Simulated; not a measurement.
`B[SiH](C)[SiH3]` + `C=N` → `B[SiH](C)N=C` + SiH₄  (cleavage of the Si–Si bond)

Isolated molecules relaxed with PBE0-D4/def2-TZVP; ΔE leaves out vibrations. CCSD(T)/CBS is the MP2 limit (def2-TZVPP, def2-QZVPP) plus CCSD(T) − MP2 in def2-TZVPP, frozen cores. This one scheme is used for every species. DFT in def2-TZVPP. B3LYP here is the variant with VWN-RPA as its local correlation; programs differ in this. One conformer a species, not always the lowest.

`B[SiH](C)[SiH3]`:

Z-matrix (Å, degrees):
```
Si
C 1 1.882
Si 1 2.360 2 109.4
B 1 1.986 2 116.9 3 -112.8
H 1 1.493 2 110.5 3 115.7
H 2 1.092 1 110.5 3 61.8
H 2 1.092 1 111.2 3 -58.5
H 2 1.092 1 110.7 3 -178.6
H 3 1.489 1 110.9 2 -63.3
H 3 1.490 1 109.6 2 55.8
H 3 1.487 1 111.4 2 175.9
H 4 1.196 1 120.8 2 -161.1
H 4 1.197 1 121.4 2 25.7
```

`C=N`:

Z-matrix (Å, degrees):
```
C
N 1 1.261
H 1 1.096 2 124.9
H 1 1.092 2 118.8 3 -180.0
H 2 1.021 1 111.0 3 -0.0
```

`B[SiH](C)N=C`:

```xyz
13

B    -1.399   -0.154    1.629
Si   -0.268   -0.217   -0.029
C     1.023   -1.570    0.042
N     0.572    1.299   -0.277
C     0.371    2.077   -1.243
H    -1.590    0.843    2.261
H    -1.944   -1.153    2.006
H    -1.207   -0.486   -1.175
H     0.551   -2.543    0.197
H     1.590   -1.606   -0.891
H     1.726   -1.393    0.859
H     0.932    3.016   -1.328
H    -0.356    1.887   -2.050
```

SiH₄:

```xyz
5

Si    0.000    0.000    0.000
H    -0.652    0.081    1.331
H     0.340   -1.414   -0.299
H     1.240    0.817    0.006
H    -0.928    0.516   -1.038
```

| level | ΔE (kcal/mol) |
| --- | --- |
| r2SCAN-D4 | -5.8 |
| B3LYP-D4 | -7.7 |
| B2PLYP | -8.7 |
| PBE | -2.9 |
| HF/def2-TZVPP | -12.8 |
| SCS-MP2/def2-TZVPP | -10.1 |
| HF/def2-QZVPP | -13.1 |
| SCS-MP2/def2-QZVPP | -10.2 |

(1) What does CCSD(T)/CBS give? (Estimate.)

Largest T1 diagnostic among the species: 0.013.

Answers

(1) The program gave: -7.3 kcal/mol. The listed levels differ from it by 1.5, -0.4, -1.4, 4.4, -5.5, -2.8, -5.8, -2.9 kcal/mol.

From PBE to PBE0 (25 % exact exchange), in def2-TZVPP and without D4, ΔE moves by −1.3 kcal/mol. In def2-TZVPP, CCSD(T) changes the Hartree–Fock value by +5.5 kcal/mol (the triples alone add +0.6 kcal/mol) and MP2 changes it by +3.5 kcal/mol.

CCSD(T)/CBS has its own doubt, a few kJ/mol and more with outer-core shells, so smaller differences from it don't rank the levels.

Wall-clock times of runs on species here (5 to 13 atoms): PBE0-D4/def2-TZVPP single point (4 runs), 0.45 to 3.3 s each on 2 to 4 threads; B3LYP-D4/def2-TZVPP single point (4 runs), 0.65 to 5.5 s each on 2 to 4 threads; PBE0-D4/def2-TZVP vibrational analysis (3 runs), 9 s to 2.6 min each on 2 to 4 threads; CCSD(T)/def2-QZVPP single point (2 runs), 12 to 21 s each on 2 threads; MP2/def2-QZVPP single point (2 runs), 22 to 25 s each on 4 threads; CCSD(T)/def2-TZVPP single point (4 runs), 1 s to 2.4 min each on 2 to 4 threads. They ran on Arm Neoverse V1 or Arm Neoverse V2 (where recorded). Some hosts were shared, so the times are rough. The program was a development build.
